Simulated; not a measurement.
## Nudged elastic band run: C₂H₃BO

input.yaml

```yaml
crystal:
  periodic: [false, false, false]
  atoms:
    - { symbol: O, position_ang: [-1.178823, 1.386313, -0.430091] }
    - { symbol: C, position_ang: [-0.290588, 0.83093, 0.422803] }
    - { symbol: B, position_ang: [0.410353, -0.427415, 0.209308] }
    - { symbol: C, position_ang: [1.022706, -1.585952, -0.041126] }
    - { symbol: H, position_ang: [-1.308859, 0.840768, -1.231906] }
    - { symbol: H, position_ang: [-0.179262, 1.47093, 1.294526] }
    - { symbol: H, position_ang: [1.524463, -2.515574, -0.223516] }
basis:
  gaussian: { orbitals: "6-31G" }
hamiltonian:
  xc: pbe0
  dispersion: d4
neb:
  order_check: false
  images: 4
  f_tol: 0.05
  max_iterations: 60
  initial_path: idpp
  climbing: false
  final_atoms:
    - { symbol: O, position_ang: [-1.18958733, 1.06234519, -0.7988652] }
    - { symbol: C, position_ang: [-0.32590634, 0.63702604, 0.15425484] }
    - { symbol: B, position_ang: [0.42843004, -0.59910695, 0.05089174] }
    - { symbol: C, position_ang: [1.17849055, -1.70561265, 0.08438437] }
    - { symbol: H, position_ang: [-1.62640926, 1.91051941, -0.59416477] }
    - { symbol: H, position_ang: [-0.23212371, 1.2961739, 1.02178202] }
    - { symbol: H, position_ang: [1.76709605, -2.60134494, 0.081715] }
```

Launched with:

```bash
$ dft run input.yaml --threads 1 --pin off --max-ram 2048MiB --backend cpu --events-out ev --progress --plain --runs-dir out
```

Output, in part (warnings, iteration lines, the closing report on the highest movable image, with atoms numbered from 0):

```
NEB end point (image 0): max|allowed force component| = 1.272e-2 eV/Å (the criterion of neb.relax_end_points is 1.000e-2)
NEB end point (image 5): max|allowed force component| = 1.085e-2 eV/Å (the criterion of neb.relax_end_points is 1.000e-2)
NEB iter   1: max|band force component| = 2.258e0 eV/Å  barrier→ = 0.8322 eV  barrier← = 0.5768 eV  Δτ_max = 0.1949 Å  (157 SCF iters)
NEB iter   2: max|band force component| = 1.651e0 eV/Å  barrier→ = 0.6553 eV  barrier← = 0.3999 eV  Δτ_max = 0.1202 Å  (134 SCF iters)
NEB iter   3: max|band force component| = 4.699e-1 eV/Å  barrier→ = 0.6275 eV  barrier← = 0.3721 eV  Δτ_max = 0.0214 Å  (117 SCF iters)
NEB iter   4: max|band force component| = 2.858e-1 eV/Å  barrier→ = 0.6286 eV  barrier← = 0.3732 eV  Δτ_max = 0.0442 Å  (118 SCF iters)
NEB iter   5: max|band force component| = 1.538e-1 eV/Å  barrier→ = 0.6315 eV  barrier← = 0.3760 eV  Δτ_max = 0.0181 Å  (116 SCF iters)
NEB iter   6: max|band force component| = 1.363e-1 eV/Å  barrier→ = 0.6297 eV  barrier← = 0.3743 eV  Δτ_max = 0.0179 Å  (116 SCF iters)
NEB iter   7: max|band force component| = 4.427e-2 eV/Å  barrier→ = 0.6284 eV  barrier← = 0.3730 eV  Δτ_max = 0.0000 Å  (227 SCF iters)
Total energy: -4834.37520437 eV, -177.6600119033 hartree
Atom 0 at    -0.844774     1.305263    -0.860092 Å, force     0.178224    -0.264912    -0.255545 eV/Å
Atom 1 at    -0.410747     0.669006     0.275116 Å, force     0.000464    -0.032029    -0.036396 eV/Å
Atom 2 at     0.542728    -0.416427     0.201175 Å, force     0.127939     0.057410     0.048514 eV/Å
Atom 3 at     1.335953    -1.498221     0.148745 Å, force     0.043206     0.008463     0.028451 eV/Å
Atom 4 at    -1.788990     1.239614    -1.083818 Å, force    -0.175423     0.311617     0.295906 eV/Å
Atom 5 at    -0.791178     1.070494     1.220612 Å, force    -0.175970    -0.051347    -0.089905 eV/Å
Atom 6 at     1.956998    -2.369729     0.098260 Å, force     0.001559    -0.029203     0.008976 eV/Å
Dipole moment:    -0.554443     0.096572     0.097605 e Å
```

The forces met the threshold. No image climbed, so the highest image needn't sit at the top of the path. Limits of this set-up: no polarisation functions.

Final band (atoms are numbered from 1 in the order of the input):

```json
{"image": "0", "path coordinate (Å)": "0.00", "energy (kJ/mol)": "0.0", "dihedral H5–O1–C2–B3 (°)": "0"}
{"image": "1", "path coordinate (Å)": "0.45", "energy (kJ/mol)": "6.9", "dihedral H5–O1–C2–B3 (°)": "13"}
{"image": "2", "path coordinate (Å)": "0.89", "energy (kJ/mol)": "53.8", "dihedral H5–O1–C2–B3 (°)": "65"}
{"image": "3", "path coordinate (Å)": "1.34", "energy (kJ/mol)": "60.6", "dihedral H5–O1–C2–B3 (°)": "116"}
{"image": "4", "path coordinate (Å)": "1.79", "energy (kJ/mol)": "31.8", "dihedral H5–O1–C2–B3 (°)": "158"}
{"image": "5", "path coordinate (Å)": "2.24", "energy (kJ/mol)": "24.6", "dihedral H5–O1–C2–B3 (°)": "180"}
```

Time of the run: 41 s on 1 thread of Arm Neoverse V1, on a shared host, peak memory 0.2 GiB.
